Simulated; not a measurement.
Species: Sr2+. Configuration: [Kr] (the NIST ground configuration). Method: non-relativistic Kohn-Sham, SOGGA, spin-polarised, spherical densities, point nucleus; relativity is left out, which matters for an element this heavy; computed with a radial shooting solver on a logarithmic mesh with Libxc functionals.

Normalised radial functions P(r) = r R(r), r in bohr:

r,4s,4p,4d
0.00608,0.1073,0.0069,0.0001
0.006966,0.1185,0.0089,0.0001
0.008045,0.1309,0.0116,0.0001
0.009217,0.1428,0.0149,0.0002
0.01056,0.1545,0.0191,0.0003
0.01219,0.1662,0.0247,0.0004
0.01397,0.1760,0.0313,0.0006
0.01601,0.1837,0.0396,0.0008
0.01849,0.1885,0.0503,0.0012
0.02118,0.1888,0.0627,0.0018
0.02426,0.1837,0.0776,0.0026
0.02802,0.1709,0.0963,0.0038
0.03211,0.1505,0.1168,0.0055
0.03678,0.1207,0.1399,0.0078
0.04248,0.0784,0.1670,0.0112
0.04867,0.0281,0.1940,0.0157
0.05576,-0.0311,0.2210,0.0217
0.06439,-0.1008,0.2473,0.0303
0.07378,-0.1688,0.2670,0.0410
0.08452,-0.2329,0.2782,0.0548
0.09761,-0.2877,0.2761,0.0731
0.1118,-0.3176,0.2566,0.0944
0.1292,-0.3162,0.2132,0.1211
0.148,-0.2759,0.1484,0.1498
0.1695,-0.1943,0.0609,0.1807
0.1958,-0.0661,-0.0519,0.2139
0.2243,0.0833,-0.1687,0.2428
0.257,0.2414,-0.2824,0.2658
0.2968,0.3902,-0.3815,0.2793
0.34,0.4839,-0.4371,0.2772
0.3896,0.5070,-0.4403,0.2571
0.4499,0.4373,-0.3761,0.2133
0.5154,0.2814,-0.2506,0.1499
0.5905,0.0533,-0.0709,0.0661
0.682,-0.2338,0.1584,-0.0412
0.7814,-0.5072,0.3858,-0.1547
0.8952,-0.7419,0.5959,-0.2734
1.034,-0.9122,0.7715,-0.3964
1.184,-0.9784,0.8724,-0.5013
1.357,-0.9501,0.8997,-0.5867
1.567,-0.8346,0.8511,-0.6481
1.795,-0.6746,0.7462,-0.6740
2.074,-0.4883,0.5970,-0.6653
2.376,-0.3265,0.4454,-0.6252
2.722,-0.1975,0.3060,-0.5604
3.143,-0.1032,0.1869,-0.4732
3.601,-0.0494,0.1058,-0.3795
4.126,-0.0205,0.0533,-0.2834
4.765,-0.0068,0.0223,-0.1909
5.459,-0.0020,0.0084,-0.1200
6.254,-0.0005,0.0027,-0.0684
7.223,-0.0001,0.0007,-0.0334
8.275,0.0000,0.0001,-0.0149

4s: eigenvalue -53.104 eV, 3 radial nodes at r = 0.0520, 0.208, 0.607 bohr, <r> = 1.38 bohr, 90 % of the charge inside 2.02 bohr. 4p: eigenvalue -36.351 eV, 2 radial nodes at r = 0.184, 0.619 bohr, <r> = 1.55 bohr, 90 % of the charge inside 2.32 bohr. 4d (empty): eigenvalue -13.410 eV, 1 radial node at r = 0.647 bohr, <r> = 2.39 bohr, 90 % of the charge inside 3.75 bohr.

The run behind this took 0.23 s (wall time) on one thread (processor not recorded).
